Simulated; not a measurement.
Reactions of `B[CH2][SnH3]`.

Gas-phase electronic energies from the program, PBE0-D4/def2-TZVP geometries. CCSD(T)/CBS adds triple-zeta CCSD(T) − MP2 to the extrapolated MP2 energy (def2 sets, frozen cores). This one scheme is used for every species. Elements past krypton have def2 core potentials. For Br, Sn outer-core shells are correlated without core-valence functions, which leaves a few kJ/mol of doubt a bond. Scalar relativity is left out up to krypton. One conformer a species, not always the lowest. Close contacts that the SMILES don't draw, and that count in the energies: Br···B 2.32 Å in `BCBr`.

Problem. Order these by ΔE at CCSD(T)/CBS, lowest first. (An estimate is asked.)
A. `B[CH2][SnH3]` + `CCl` → `Cl[CH2][SnH3]` + `BC`
B. `B[CH2][SnH3]` + `Clc1ccccc1` → `[SnH3][c]1ccccc1` + `BCCl`
C. `B[CH2][SnH3]` + `B[SiH](C)C` → `C[SiH](C)[SnH3]` + `BCB`
D. `B[CH2][SnH3]` + `CO[SiH](O)O[SiH3]` → `[SiH3]B[CH2][SnH3]` + `CO[SiH](O)O`
E. `B[CH2][SnH3]` + HBr → `BCBr` + `[SnH4]`

Solution. C (-0.59 eV), A (+0.44 eV), B (+0.52 eV), E (+0.63 eV), D (+1.17 eV).

Largest T1 diagnostic: 0.013, for `[SnH4]`.

Wall times of runs on species here: PBE0-D4/def2-TZVP vibrational analysis (13 runs), 3.5 s to 3.9 min each. They ran on 2 to 4 threads of various AMD EPYC and Arm Neoverse processors (where recorded), plus one NVIDIA H100 GPU for 2 of the runs. Some shared hosts and GPUs; development build.
